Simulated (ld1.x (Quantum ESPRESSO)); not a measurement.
# PBEsol TM dataset for Ir (Z = 77), scalar-relativistic all-electron reference.

iridium, norm-conserving Troullier–Martins (Kleinman–Bylander form), made with ld1.x (Quantum ESPRESSO) 7.5 (PBEsol, scalar-relativistic). Core [Kr] 4d10 4f14, reference 5s2 5p6 5d7 6s1.75 6p0.25. Waves: 5s (bound): rc 1.15 bohr; 5p (bound): rc 1.15 bohr; 5d (bound): rc 1.45 bohr. Local part: all-electron potential smoothed inside 0.95 bohr (lloc = -1). Core correction: Bessel-smoothed model core inside 0.75 bohr.

Occupied shells without a wave of their own: 6p, 6s. They enter only through the test configuration that unscreens the potential, and ld1.x also counts them in the model core charge.

All-electron outer shells of the reference configuration (PBEsol, scalar-relativistic, ld1.x):

```
shell  level (eV)  outermost node (bohr)  outermost maximum (bohr)
   4d     -291.33                   0.21                      0.42
   5s      -98.55                   0.50                      0.89
   4f      -62.75                      –                      0.39
   5p      -55.23                   0.54                      1.01
   5d       -7.66                   0.59                      1.31
   6s       -6.73                   1.17                      2.38
   6p       -1.44                   1.39                      3.43
```

**Question.** Does the generator finish with these settings?

**Answer.** No. ld1.x (Quantum ESPRESSO) 7.5 stopped with "run_pseudo: Errors in PS-KS equation": the pseudo-atom solver did not find the valence states with the expected number of nodes, which is the usual sign of a ghost state. Before that it printed "Warning: n=2, l=0 expected 1 nodes, found 2".

Time and hardware: the run behind this lasted 1.3 s of wall time on one thread (processor not recorded).
